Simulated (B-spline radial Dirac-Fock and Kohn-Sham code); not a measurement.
X-ray scattering factor of Es²⁹⁺

System: Es²⁹⁺, configuration [Xe] 4f14 5d2.

Input file task.json (cfg lists n, l and occupation; rrms is the nuclear radius in fm):

```json
{"items": [{
  "Z": 99,
  "q": 29,
  "cfg": [[1, 0, 2], [2, 0, 2], [2, 1, 6], [3, 0, 2], [3, 1, 6], [3, 2, 10], [4, 0, 2], [4, 1, 6], [4, 2, 10], [4, 3, 14], [5, 0, 2], [5, 1, 6], [5, 2, 2]],
  "A": 252,
  "rrms": 5.8505,
  "do": ["scatter"],
  "s": [0.0, 0.05, 0.07, 0.08, 0.11, 0.13, 0.17, 0.22, 0.28, 0.35, 0.44, 0.57, 0.72, 0.91, 1.16, 1.48, 1.88, 2.39, 3.04, 3.86, 4.91, 6.24, 7.94],
  "pz": [0, 0.1, 0.14, 0.19, 0.26, 0.36, 0.5, 0.69, 0.95, 1.3, 1.8, 2.5, 3.4, 4.7, 6.5, 9.0, 12.0, 17.0, 24.0, 33.0, 45.0],
  "hv_scatter": [1000, 5000, 10000, 17479.3, 20000, 30000, 500000, 1000000]
}]}
```

Launch: `python xray_run.py task.json out`

Method: Dirac-Fock orbitals of the configuration average with a finite nucleus. Computed with a radial B-spline solver. f₀ is the Fourier transform of the spherical electron density, S the Waller-Hartree incoherent function, and s = sin θ/λ. The electron scattering factor follows from the Mott-Bethe formula f_e = 0.023934 Å⁻¹·(Z − f₀)/s².

| s (Å⁻¹) | f₀ | S | f_e (Å) |
| --- | --- | --- | --- |
| 0 | 70.000 | 0.000 | – |
| 0.05 | 69.855 | 0.123 | 279.026 |
| 0.07 | 69.716 | 0.240 | 143.039 |
| 0.08 | 69.629 | 0.312 | 109.838 |
| 0.11 | 69.302 | 0.585 | 58.743 |
| 0.13 | 69.029 | 0.810 | 42.445 |
| 0.17 | 68.356 | 1.360 | 25.379 |
| 0.22 | 67.289 | 2.209 | 15.681 |
| 0.28 | 65.711 | 3.423 | 10.163 |
| 0.35 | 63.523 | 5.030 | 6.931 |
| 0.44 | 60.297 | 7.264 | 4.785 |
| 0.57 | 55.175 | 10.583 | 3.228 |
| 0.72 | 49.173 | 14.328 | 2.300 |
| 0.91 | 42.201 | 18.798 | 1.642 |
| 1.16 | 34.700 | 23.980 | 1.144 |
| 1.48 | 27.549 | 29.310 | 0.781 |
| 1.88 | 21.277 | 34.761 | 0.526 |
| 2.39 | 16.391 | 40.763 | 0.346 |
| 3.04 | 13.184 | 47.080 | 0.222 |
| 3.86 | 10.475 | 52.636 | 0.142 |
| 4.91 | 7.582 | 57.073 | 0.091 |
| 6.24 | 5.515 | 60.704 | 0.057 |
| 7.94 | 4.420 | 63.624 | 0.036 |

f₀ starts at the number of electrons, 70, and has fallen to half at s ≈ 1.15 Å⁻¹. The sum of ⟨r²⟩ over the electrons is 7.903 bohr². For an ion f_e diverges as s goes to zero, because of the net charge.
